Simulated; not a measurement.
Reaction (cleavage of the B–As bond): `B[AsH]C[SiH3]` + `OB(S)Cl` → `BSB(O)Cl` + `[SiH3]C[AsH2]`

Program: an electronic-structure code. Geometries: PBE0-D4/def2-TZVP. ΔE: electronic, gas phase. CCSD(T)/CBS is the MP2 limit (def2-TZVPP, def2-QZVPP) plus CCSD(T) − MP2 in def2-TZVPP, frozen cores. For As outer-core shells are correlated without core-valence functions, which leaves a few kJ/mol of doubt a bond. Scalar relativity is left out up to krypton. Each species was taken in one conformer, which may not be the lowest.

`B[AsH]C[SiH3]`:

Cartesian coordinates in Å:
```
B -1.992 -0.330 0.835
As -1.311 -0.214 -1.012
C 0.355 0.828 -0.862
Si 1.612 -0.021 0.229
H -1.909 0.623 1.550
H -2.641 -1.277 1.161
H -0.758 -1.613 -1.197
H 0.737 1.011 -1.868
H 0.067 1.793 -0.438
H 1.039 -0.175 1.594
H 1.915 -1.372 -0.314
H 2.886 0.747 0.322
```

`OB(S)Cl`:

Z-matrix (Å, degrees):
```
B
S 1 1.800
Cl 1 1.770 2 117.6
O 1 1.348 2 121.5 3 180.0
H 2 1.344 1 94.9 3 -180.0
H 4 0.962 1 113.2 2 -180.0
```

`BSB(O)Cl`:

```xyz
8

B     1.135    1.386   -0.309
S     0.160    0.080   -1.025
B    -0.678   -0.809    0.354
O    -1.479   -1.847    0.051
Cl   -0.504   -0.395    2.042
H     1.167    1.564    0.865
H     1.740    2.054   -1.087
H    -1.540   -2.034   -0.891
```

`[SiH3]C[AsH2]`:

```xyz
10

Si    1.155    0.235   -0.385
C    -0.173    0.089    0.920
As   -1.945   -0.455    0.221
H     2.462    0.645    0.203
H     0.755    1.250   -1.396
H     1.335   -1.075   -1.066
H     0.103   -0.647    1.679
H    -0.319    1.040    1.438
H    -1.424   -1.591   -0.654
H    -1.949    0.509   -0.961
```

```json
{"species": "`B[AsH]C[SiH3]`", "HF/def2-QZVPP energy (Eh)": "-2590.40596"}
{"species": "`OB(S)Cl`", "HF/def2-QZVPP energy (Eh)": "-957.97199"}
{"species": "`BSB(O)Cl`", "HF/def2-QZVPP energy (Eh)": "-983.25120"}
{"species": "`[SiH3]C[AsH2]`", "HF/def2-QZVPP energy (Eh)": "-2565.14724"}
```

Question: Work out ΔE.

Answer: ΔE = (-983.25120) + (-2565.14724) − (-2590.40596) − (-957.97199) = -0.02049 Eh = -0.56 eV. CCSD(T)/CBS gives -0.51 eV.

Largest T1 diagnostic among the species: 0.014.

In def2-TZVPP, CCSD(T) changes the Hartree–Fock value by +0.04 eV (the triples alone add −0.01 eV) and MP2 changes it by +0.03 eV.

Wall-clock times of runs on species here (6 to 12 atoms): PBE0-D4/def2-TZVPP single point (4 runs), 2.7 to 5.5 s each on 2 to 4 threads; MP2/def2-QZVPP single point (4 runs), 13 to 45 s each on 2 to 4 threads; PBE0-D4/def2-TZVP relaxation (4 runs), 20 s to 2.7 min each on 2 to 4 threads; CCSD(T)/def2-TZVPP single point (4 runs), 38 s to 2.7 min each on 2 to 4 threads; PBE0-D4/def2-TZVP vibrational analysis (3 runs), 72 s to 3.5 min each on 2 threads. They ran on various Arm Neoverse and Intel Xeon processors (where recorded). Some hosts were shared with other jobs. The program was a development build.
